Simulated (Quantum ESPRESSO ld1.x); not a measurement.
Ta41+, configuration [Ar] 3d10 4s2 4p2. Method: scalar-relativistic Kohn-Sham, LDA (Slater exchange, Perdew-Zunger correlation), spin-polarised, spherical densities, point nucleus; open shells are filled with parallel spins first; computed with ld1.x of Quantum ESPRESSO 7.5.

Unscreened Slater integrals over Kohn-Sham orbitals (hartree). They are taken over the spin-up orbitals.

integral,value
"F0(4p,4p)",2.1625
"F2(4p,4p)",1.1247
"F0(4p,4s)",2.1872
"G1(4p,4s)",1.4758
"F0(4p,3d)",2.7375
"F2(4p,3d)",0.79630
"G1(4p,3d)",0.25936
"G3(4p,3d)",0.26281
"F0(4p,3p)",2.6892
"F2(4p,3p)",0.85149
"G0(4p,3p)",0.23148
"G2(4p,3p)",0.27909
"F0(4s,4s)",2.2143
"F0(4s,3d)",2.7775
"G2(4s,3d)",0.26522
"F0(4s,3p)",2.7284
"G1(4s,3p)",0.27860
"F0(3d,3d)",5.0001
"F2(3d,3d)",2.5563
"F4(3d,3d)",1.6466
"F0(3d,3p)",4.6686
"F2(3d,3p)",2.2471
"G1(3d,3p)",2.4522
"G3(3d,3p)",1.6216
"F0(3p,3p)",4.4741
"F2(3p,3p)",2.2434

Derived for the open shells (J is the average intra-shell exchange parameter used in DFT+U). 4p: J = F2/5 = 0.2249 hartree.

Time and hardware: the calculation behind this took 1.4 s on one thread (processor not recorded).
